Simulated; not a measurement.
Q: The curium ion Cm5+ is in [Rn] 5f5. All-electron calculation, scalar-relativistic Kohn-Sham, PBEsol, spin-polarised, spherical densities, finite nucleus; Fermi nuclear charge, rms radius of each element as measured or else 0.836 A^(1/3) + 0.57 fm. Program: a radial shooting solver on a logarithmic mesh with Libxc functionals. Open shells are filled with parallel spins first. One electron is removed from 5d, 6s, 5f, 6p in turn, with full relaxation. Which removal costs least, and what does each cost?

A: 5f 73.120 eV; 6p 83.129 eV; 6s 116.48 eV; 5d 188.22 eV. The 5f electron leaves first.

Timing: 5 timed runs behind this needed 0.33 to 0.34 s of wall time each (median 0.34 s), on one thread (processor not recorded).
